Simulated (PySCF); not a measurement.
Point groups of optimised structures. Computed, not measured: PBE0-D3(BJ)/def2-SVP geometry optimisation, gas phase, def2 core potentials past Kr (PySCF). The symmetry is that of the one conformer found, every atom within 0.08 Å of its image; none is proved a minimum here. Atoms past krypton carry def2 core potentials.

**Question.** W(CMe)F3, `C[C]#[W]([F])([F])[F]`: symmetry, top, dipole?

**Answer.** C3v; prolate symmetric top; symmetry number 3; 6 operations, which sort the 9 atoms into 5 sets; dipole 1.21 D, along the axis; A, B, C = 2624, 1700, 1699 MHz.

**Question.** What symmetry has `O=CF` (formyl fluoride)?

**Answer.** Cs; near-prolate asymmetric top; symmetry number 1; 2 operations, which sort the 4 atoms into 4 sets; dipole 2.01 D, in the ab plane, which is the mirror; A, B, C = 92485, 11873, 10522 MHz.

**Question.** What symmetry has methylgermylbromide, `[Br][GeH2][CH3]`?

**Answer.** Cs; near-prolate asymmetric top; symmetry number 1; 2 operations, which sort the 8 atoms into 6 sets; dipole 2.43 D, in the ab plane, which is the mirror; A, B, C = 10452, 1876, 1640 MHz.

**Question.** Point group, rotor type and polarity of germyl cyanide, `N#[C][GeH3]`?

**Answer.** C3v; prolate symmetric top; symmetry number 3; 6 operations, which sort the 6 atoms into 4 sets; dipole 3.72 D, along the axis; A, B, C = 78025, 3595, 3595 MHz.

**Question.** Point group, rotor type and polarity of `[CH3:1][O:2][c:3]1[cH:4][cH:5][c:6]([C:7]([CH3:8])=[O:9])[cH:10][cH:11]1` with C1–O2–C3–C4 180°, C5–C6–C7–C8 0°, H–C1–O2–C3 61° (nearest H), H–C8–C7–C6 -59° (nearest H)?

**Answer.** Cs; near-prolate asymmetric top; symmetry number 1; 2 operations, which sort the 21 atoms into 19 sets; dipole 3.18 D, in the ab plane, which is the mirror; A, B, C = 3343, 572.0, 491.5 MHz; heavy atoms equivalent by symmetry: none.

Timing: 5 timed runs behind this (PBE0-D3(BJ)/def2-SVP geometry optimisation; inputs of 4 to 21 atoms) took 5.1 s to 1.8 min of wall time each (median 20 s), on one thread of various AMD EPYC and Arm Neoverse processors (where recorded). Some hosts were shared with other jobs.
